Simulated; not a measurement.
## Ligand exchange: C4H10 + SnH(SH)3 → C4H10S + SnH2(SH)2

Species: C4H10 (butane) `CCCC`, singlet; SnH(SH)3, singlet; C4H10S (1-butanethiol) `CCCCS`, singlet; SnH2(SH)2, singlet. The partners trade H for SH: C–H and Sn–SH bonds give way to C–SH and Sn–H.

Shapes, held fixed at every level: PBE0-D4/def2-TZVP. Flexible molecules stand in one conformer, not always the lowest. Programs: an electronic-structure code. Electronic energies: no zero-point or thermal term.

```
             level                    kind  ΔE (kJ/mol)  less CCSD(T)/def2-TZVPP
       HF/def2-SVP            Hartree–Fock       +118.5                     +6.0
  SPW92/def2-TZVPP                     LDA       +108.4                     -4.1
wB97M-V/def2-TZVPP  range-separated hybrid       +114.0                     +1.5
wB97X-V/def2-TZVPP  range-separated hybrid       +111.6                     -0.9
 B2PLYP/def2-TZVPP           double hybrid       +116.6                     +4.1
    MP2/def2-TZVPP     perturbation theory       +119.0                     +6.5
   CCSD/def2-TZVPP   coupled cluster or CI       +111.7                     -0.8
CCSD(T)/def2-TZVPP   coupled cluster or CI       +112.5                      0.0
```

The highest level, CCSD(T)/def2-TZVPP, gives ΔE = +112.5 kJ/mol; the levels span +108.4 to +119.0. The column of differences is taken from that level and isn't an error. No measured value is set beside it here. For atoms past krypton def2 sets carry core potentials with scalar relativity. Outer-core shells of Sn are correlated, in sets that cover them unevenly.

Time and hardware: 27 timed runs behind this (inputs of 7 to 15 atoms) took 1 s to 18 min of wall time each (median 9 s), on 2 to 4 threads of Arm Neoverse V1 (where recorded), plus one NVIDIA H100 GPU for one of the runs. Some hosts and some GPUs were shared with other jobs. The program was a development build.
